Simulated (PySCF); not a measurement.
Saddle point of CH₄BFO, closed shell (CH₄BFO ([CH3][B]([OH])[F]) → CH₃BO ([CH3][B][O]) + HF; bonds formed: F2–H4; bonds broken: B1–F2, O3–H4), PBE0-D4/def2-TZVP structure:

B1  (-0.422, 0.040, -0.368)
F2  (0.605, -0.858, -1.507)
O3  (-1.358, 0.117, -1.208)
H4  (-0.397, -0.556, -1.849)
C5  (0.261, 0.274, 0.983)
H6  (-0.392, 0.837, 1.651)
H7  (1.193, 0.827, 0.847)
H8  (0.510, -0.681, 1.452)
(Å)

Energies are electronic, without zero-point energy. Barriers and step energies count from the start structure reached by relaxing down the imaginary mode; all methods use the PBE0-D4 structures, on which another method's saddle can fall below an end. Program: PySCF 2.14 with density fitting (its default auxiliary sets; JK sets also for MP2 and CCSD(T)). Basis: def2-TZVPP, with def2-QZVPP for the basis limit. Cores are frozen in the correlated methods. B3LYP uses VWN-RPA correlation. Extrapolation: Hartree–Fock as exp(−7.88 √X), correlation as X^−2.97.

| method | barrier (eV) | step energy (eV) |
| --- | --- | --- |
| SPW92 | 2.120 | 1.777 |
| PBE-D4 | ? | 1.514 |
| r2SCAN-D4 | 2.355 | 1.676 |
| PBE0-D4 | ? | 1.660 |
| B3LYP-D4 | 2.402 | 1.520 |
| BHLYP-D4 | 2.685 | 1.695 |
| wB97M-V | 2.411 | 1.625 |
| HF | ? | 1.740 |
| MP2 | 2.401 | 1.505 |
| CCSD | 2.601 | 1.616 |
| CCSD(T) | 2.481 | 1.569 |

Task: Fill in the withheld barriers. (To be estimated.)

Result: The calculation gives: PBE-D4 2.158; PBE0-D4 2.414; HF 3.062 eV. Each is the energy of the saddle less that of the start structure, by the same method.

For comparison, the barrier by CCSD(T) at an estimated basis limit (MP2 extrapolated from triple and quadruple zeta, plus CCSD(T) − MP2 in triple zeta) is 2.474 eV.

No T1 diagnostic of these runs exceeds 0.016.

Labels in which every atom is bracketed show which atoms are joined, not bond orders.

For scale, one of the runs: CCSD(T)/def2-TZVPP, 180 basis functions, launched by `OMP_NUM_THREADS=4 python run.py`. Hardware: 4 CPU threads of an Arm Neoverse V2, shared host. Wall time 4 min; peak host memory 2 GiB.
